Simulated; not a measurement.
Species: C2H3, net charge 1, singlet state. It need not be the lowest isomer of its formula. SMILES: [CH][CH+].[H]
Coordinates optimised at B3LYP-D3(BJ)/def2-TZVP:
```xyz
5

C     -0.6093    -0.0715    -0.0082
C      0.6086    -0.0774     0.0055
H     -1.6878    -0.0752    -0.0204
H      1.6870    -0.0915     0.0174
H      0.0049     1.0601     0.0193
```
Charge +1, spin multiplicity 1.

Parts of the frozen-core correlation energy in STO-3G (hartree). Frozen orbitals: 2; correlated occupied orbitals by spin: 5 and 5; virtual: 6 and 6. No spin-orbit coupling. No relativistic terms.

```json
[
 {"term": "reference (HF)", "value": "-76.13432"},
 {"term": "MP2 opposite-spin", "value": "(withheld)"},
 {"term": "MP2 same-spin", "value": "(withheld)"},
 {"term": "CCSD correlation", "value": "(withheld)"},
 {"term": "(T)", "value": "-0.00210"},
 {"term": "FCI minus CCSD(T)", "value": "-0.00107"},
 {"term": "T1 diagnostic", "value": "0.006"},
 {"term": "largest doubles amplitude", "value": "0.162"}
]
```

**Question.** What belongs in the gaps?

**Answer.** 
- MP2 opposite-spin, value: -0.10664
- MP2 same-spin, value: -0.02498
- CCSD correlation, value: -0.15464
